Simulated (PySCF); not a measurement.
Someone meant to run TPSS/STO-3G in PySCF on C6H13, doublet, at a GFN2-xTB geometry.

Input for PySCF:
```python
from pyscf import gto, scf, dft

mol = gto.Mole()
mol.atom = '''
    C    -2.984304   -0.660411   -0.049732
    C    -1.586006   -0.519152    0.380820
    C    -0.856917    0.603593   -0.400736
    C     0.570746    0.841247    0.087124
    C     1.520023   -0.318180   -0.207262
    C     2.954014    0.020342    0.182711
    H    -3.222592   -1.201581   -0.945144
    H    -3.760645   -0.081530    0.411675
    H    -1.537857   -0.272486    1.444345
    H    -1.046296   -1.453511    0.209286
    H    -0.845535    0.345375   -1.461446
    H    -1.430415    1.526169   -0.287782
    H     0.559206    1.035025    1.162456
    H     0.955250    1.739271   -0.404346
    H     1.480386   -0.553927   -1.273347
    H     1.202748   -1.205457    0.343196
    H     3.615865   -0.817095   -0.025815
    H     3.016011    0.250377    1.244287
    H     3.308535    0.884742   -0.374909
'''
mol.basis = 'sto-3g'
mol.charge = 0
mol.spin = 1
mol.verbose = 4
mol.build()

mf = dft.RKS(mol)
mf.xc = 'tpss'
mf.kernel()
```

Output, abridged:

```
PySCF version 2.14.0

[INPUT] verbose = 4
[INPUT] num. atoms = 19
[INPUT] num. electrons = 49
[INPUT] charge = 0
[INPUT] spin (= nelec alpha-beta = 2S) = 1
[INPUT] symmetry False subgroup None
[INPUT] Mole.unit = angstrom
[INPUT] Symbol           X                Y                Z      unit          X                Y                Z       unit  Magmom
[...]
nuclear repulsion = 239.727272372449
number of shells = 31
number of NR pGTOs = 129
number of NR cGTOs = 43
basis = sto-3g
ecp = {}

******** <class 'pyscf.dft.roks.ROKS'> ********
method = ROKS
initial guess = minao
damping factor = 0
level_shift factor = 0
DIIS = <class 'pyscf.scf.diis.CDIIS'>
diis_start_cycle = 1
diis_space = 8
diis_damp = 0
SCF conv_tol = 1e-09
SCF conv_tol_grad = None
SCF max_cycles = 50
direct_scf = True
direct_scf_tol = 1e-13
num. doubly occ = 24  num. singly occ = 1
XC library pyscf.dft.libxc version 7.1.2
    S. Lehtola, C. Steigemann, M. J. T. Oliveira, and M. A. L. Marques,  SoftwareX 7, 1–5 (2018)
XC functionals = tpss
    J. Tao, J. P. Perdew, V. N. Staroverov, and G. E. Scuseria,  Phys. Rev. Lett. 91, 146401 (2003)
    J. P. Perdew, J. Tao, V. N. Staroverov, and G. E. Scuseria,  J. Chem. Phys. 120, 6898 (2004)
    J. Tao, J. P. Perdew, V. N. Staroverov, and G. E. Scuseria,  Phys. Rev. Lett. 91, 146401 (2003)
    J. P. Perdew, J. Tao, V. N. Staroverov, and G. E. Scuseria,  J. Chem. Phys. 120, 6898 (2004)
radial grids:
    Treutler-Ahlrichs [JCP 102, 346 (1995); DOI:10.1063/1.469408] (M4) radial grids

becke partition: Becke, JCP 88, 2547 (1988); DOI:10.1063/1.454033
pruning grids: <function nwchem_prune>
grids dens level: 3
symmetrized grids: False
atomic radii adjust function: <function treutler_atomic_radii_adjust>
small_rho_cutoff = 0
Set gradient conv threshold to 3.16228e-05
tot grids = 212216
init E= -233.767186619824
[...]
cycle= 1 E= -233.651767504207  delta_E= 0.115  |g|= 0.222  |ddm|= 3.63
[...]
cycle= 2 E= -233.658383202829  delta_E= -0.00662  |g|= 0.181  |ddm|= 0.409
[...]
cycle= 3 E= -233.66915742003  delta_E= -0.0108  |g|= 0.00998  |ddm|= 0.183
[...]
cycle= 4 E= -233.669185899326  delta_E= -2.85e-05  |g|= 0.00525  |ddm|= 0.0166
[...]
cycle= 5 E= -233.66919605549  delta_E= -1.02e-05  |g|= 0.000438  |ddm|= 0.00584
[...]
cycle= 6 E= -233.669196124947  delta_E= -6.95e-08  |g|= 0.000113  |ddm|= 0.000574
[...]
cycle= 7 E= -233.669196129809  delta_E= -4.86e-09  |g|= 1.63e-05  |ddm|= 0.000141
[...]
cycle= 8 E= -233.669196130011  delta_E= -2.03e-10  |g|= 5.66e-06  |ddm|= 5.18e-05
[...]
Extra cycle  E= -233.669196130017  delta_E= -5.8e-12  |g|= 5.8e-06  |ddm|= 1.36e-05
converged SCF energy = -233.669196130017
```

Q: What went wrong, and how is it mended?

A: A restricted method was typed for an open shell. The run ends without an error, but with the result of another method (restricted open-shell): -233.66920 Eh against -233.67072 Eh for the correct input (0.96 kcal/mol). Mend: use the unrestricted one.
```diff
-mf = dft.RKS(mol)
+mf = dft.UKS(mol)
 mf.xc = 'tpss'
```
